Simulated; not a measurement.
Reactions of `[SiH3]C[SiH]1[AlH][SiH2]1`.

Program: an electronic-structure code. Geometries: PBE0-D4/def2-TZVP. ΔE: electronic, gas phase. CCSD(T)/CBS adds triple-zeta CCSD(T) − MP2 to the extrapolated MP2 energy (def2 sets, frozen cores). This one scheme is used for every species. Functionals use def2-TZVPP. def2 core potentials past Kr. For Cd, Sn outer-core shells are correlated without core-valence functions, which leaves a few kJ/mol of doubt a bond. Each species was taken in one conformer, which may not be the lowest.

```csv
reaction,CCSD(T)/CBS(def2) (eV)
`[SiH3]C[SiH]1[AlH][SiH2]1` + `C[S][Sn][OH]` → `C[S][Sn][O][SiH3]` + `C[SiH]1[AlH][SiH2]1`,-1.06
`[SiH3]C[SiH]1[AlH][SiH2]1` + `C=CC=S` → `C=CC([SiH3])=S` + `C[SiH]1[AlH][SiH2]1`,?
`[SiH3]C[SiH]1[AlH][SiH2]1` + CH₃SH → `CS[SiH3]` + `C[SiH]1[AlH][SiH2]1`,-0.51
`[SiH3]C[SiH]1[AlH][SiH2]1` + `FCSS` → `FC([SiH3])SS` + `C[SiH]1[AlH][SiH2]1`,?
`[SiH3]C[SiH]1[AlH][SiH2]1` + `[OH][Cd][F]` → `[F][Cd][O][SiH3]` + `C[SiH]1[AlH][SiH2]1`,-1.00
`[SiH3]C[SiH]1[AlH][SiH2]1` + `C#CC` → `C#CC[SiH3]` + `C[SiH]1[AlH][SiH2]1`,0.12
```

**Question.** Fill in the missing values. (Estimate.)

**Answer.** The program gave: `[SiH3]C[SiH]1[AlH][SiH2]1` + `C=CC=S` → `C=CC([SiH3])=S` + `C[SiH]1[AlH][SiH2]1`: +0.24 eV; `[SiH3]C[SiH]1[AlH][SiH2]1` + `FCSS` → `FC([SiH3])SS` + `C[SiH]1[AlH][SiH2]1`: +0.24 eV.

Largest T1 diagnostic: 0.017, for `[OH][Cd][F]`.

Wall times of runs on species here (4 to 14 atoms): PBE0-D4/def2-TZVPP single point (14 runs), 0.35 to 8 s each on 2 to 4 threads, plus one NVIDIA H100 GPU for one of the runs; PBE0-D4/def2-TZVP vibrational analysis (10 runs), 7.5 s to 3.9 min each on 2 to 4 threads. They ran on various AMD EPYC, Arm Neoverse and Intel Xeon processors (where recorded). Some hosts and some GPUs were shared with other jobs. The program was a development build.
